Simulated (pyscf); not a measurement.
## Insertion: `[SiH][AsH2]` [singlet] + `[AsH3]` → `[AsH2][SiH2][AsH2]`

Gas phase, singlet surface, charge 0. Bonds broken: As6–H7. Bonds formed: Si2–As6, Si2–H7. Single points on ωB97X-D3(BJ)/def2-SVP structures (PySCF, gas phase).

Transition state (Å):

```xyz
9

As    -2.2053    -0.8576     0.6342
Si     0.1832    -0.6710     0.3839
H     -2.1858    -2.3794     0.5702
H     -2.4523    -0.7557    -0.8649
H      0.4952     0.4016     1.4118
As    -0.5966     1.6815    -0.7415
H      0.4084     0.2293    -0.9525
H      0.7398     2.3791    -0.9465
H     -0.7555     1.3856    -2.2279
```

One imaginary mode, 406i cm⁻¹; descent along it reached the two sides named, in the forms told below.

```
bond     change  reactant side (Å)  saddle  product side
-------  ------  -----------------  ------  ------------
As6–H7   breaks              1.653   1.779           3.2
Si2–As6   forms                2.8     2.7         2.353
Si2–H7    forms              1.743   1.627         1.491
```

Electronic energies relative to the separated reactants (kJ/mol):

```
level                   barrier  reaction energy  reverse barrier
----------------------  -------  ---------------  ---------------
ωB97X-D3(BJ)/def2-TZVP    -31.0           -264.6            233.6
PBE/def2-TZVP             -45.3           -229.1            183.9
r²SCAN/def2-TZVP          -44.1           -248.8            204.7
B3LYP-D3(BJ)/def2-TZVP    -29.1           -232.8            203.7
PBE0-D3(BJ)/def2-TZVP     -44.7           -251.1            206.3
M06-2X/def2-TZVP          -24.0           -231.5            207.5
ωB97M-D3(BJ)/def2-TZVP    -14.0           -229.3            215.3
HF/def2-TZVP               59.4           -215.6            274.9
```

With ωB97M-D3(BJ)/def2-TZVP energies and thermal terms (ideal gas, 1 atm, RRHO with modes under 100 cm⁻¹ raised to 100, one conformer, R ln 2 for the two mirror forms of :HSi–AsH₂ but not for those of the saddle or product, which raises ΔG‡ and ΔG by RT ln 2), in kJ/mol:

```csv
T (K),ΔH‡,ΔG‡,ΔH,ΔG
298,-13.9,32.7,-220.3,-174.7
600,-12.5,79.6,-217.2,-129.6
900,-9.8,125.1,-212.9,-86.7
1200,-6.9,169.6,-208.3,-45.3
```

On the reactant side the descent ends in an adduct with a As–Si, H–Si contact, 32.5 kJ/mol under the separated species and 1.5 kJ/mol under the saddle at ωB97X-D3(BJ)/def2-TZVP. At all the density functionals here the saddle geometry lies under the separated reactants, which points to a path from their complex (located at ωB97X-D3(BJ) alone); HF puts it above them. The saddle was located at ωB97X-D3(BJ) only, so the other levels' values are single points on that geometry, and their own saddles may differ. What is counted as formed (As–Si, H–Si) is already present as a longer contact in the reactant adduct; forming that adduct is a step of its own. :HSi–AsH₂ [singlet] lies 70.3 kJ/mol over its isomer H₂Si=AsH, and others may lie lower still (electronic energy, ωB97M-D3(BJ)). One saddle was located; it need not be the lowest between these sides. Elements up to Kr have no core potential and no relativistic terms here.
